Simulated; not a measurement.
Reactions of CH7NOSi, SMILES `C[SiH](N)O`.

Computed with an electronic-structure code on PBE0-D4/def2-TZVP structures; ΔE is electronic, products minus reactants. CCSD(T)/CBS adds triple-zeta CCSD(T) − MP2 to the extrapolated MP2 energy (def2 sets, frozen cores). This one scheme is used for every species. No spin–orbit coupling; open shells (•) take unrestricted orbitals. def2 core potentials past Kr. For Sn, Te outer-core shells are correlated without core-valence functions, which leaves a few kJ/mol of doubt a bond. One conformer a species, not always the lowest.

```
                                                     reaction  HF/CBS(def2) (kJ/mol)
                             `C[SiH](N)O` → CH₃NH₂ + `O[SiH]`                    329
`C[SiH](N)O` + `C[S][Sn][F]` → `C[SiH](O)F` + `C[S][Sn][NH2]`                    -26
                          `C[SiH](N)O` → `[OH]`• + `C[SiH]N`•                    424
 `C[SiH](N)O` + `N[SiH](O)O` → `N[Si@H](O)O[Si@@H](N)O` + CH₄                   -158
                                   `C[SiH](N)O` → `CO[SiH2]N`                     87
 `C[SiH](N)O` + `N[SiH](N)F` → `N[Si@H](O)N[Si@@H](N)F` + CH₄                    -82
                                   `C[SiH](N)O` → `N[SiH2]CO`                    231
                               `C[SiH](N)O` → `NO` + `C[SiH]`                    630
         `C[SiH](N)O` + `C#COC` → `CO[Si](C)(N)O` + acetylene                   -200
                 `C[SiH](N)O` + H₂Te → `C[SiH](N)[TeH]` + H₂O                     65
```

Task: Give the CCSD(T)/CBS values in the same order. (Estimate.)

Result: The calculation gave: 342, -25, 568, -143, 104, -89, 225, 632, -206, 38 kJ/mol.

Largest T1 diagnostic: 0.016, for `C[S][Sn][F]`.

Wall times of runs on species here (2 to 15 atoms): PBE0-D4/def2-TZVP relaxation (23 runs), 0.8 to 45 s each on 2 to 4 threads, plus one NVIDIA H100 GPU for 4 of the runs; PBE0-D4/def2-TZVP vibrational analysis (17 runs), 0.8 s to 3.1 min each on 2 to 4 threads. They ran on various AMD EPYC and Arm Neoverse processors (where recorded). Some hosts and some GPUs were shared with other jobs. The program was a development build.
